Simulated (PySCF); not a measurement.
Input for PySCF:
```python
from pyscf import gto, scf, dft

mol = gto.M(
    atom='''
C     1.890153   -0.335563    1.035779
O     0.548296   -0.310854    0.659902
B     0.059775    0.318892   -0.521953
O     0.887314    0.903916   -1.300667
O    -1.306143    0.195946   -0.655251
C    -2.086358   -0.476549    0.282507
H     2.280555    0.672620    1.199617
H     2.506113   -0.851636    0.294190
H     1.922455   -0.890856    1.978642
H    -2.819062    0.216474    0.706224
H    -2.592341   -1.315647   -0.203876
H    -1.455097   -0.864806    1.093382
''',
    basis='sto-3g',
    charge=0,
    spin=1,
    verbose=4,
    symmetry=True,
)

mf = dft.UKS(mol)
mf.xc = 'b3lyp'
mf.kernel()
mf.analyze()
```

### Question
Predict the number of basis functions from B3LYP/STO-3G (PySCF).

### Answer
36

### Question
Predict the dipole moment from B3LYP/STO-3G.

### Answer
1.72 D

### Question
Predict the total energy from B3LYP/STO-3G.

### Answer
-326.005259 Ha

### Question
What is the computed nuclear repulsion energy (B3LYP/STO-3G)?

### Answer
233.6235 Eh

### Question
Estimate the HOMO energy that B3LYP/STO-3G returns for this input.

### Answer
-4.37 eV

These values belong to the state on which the SCF converged, which isn't shown to be the lowest.
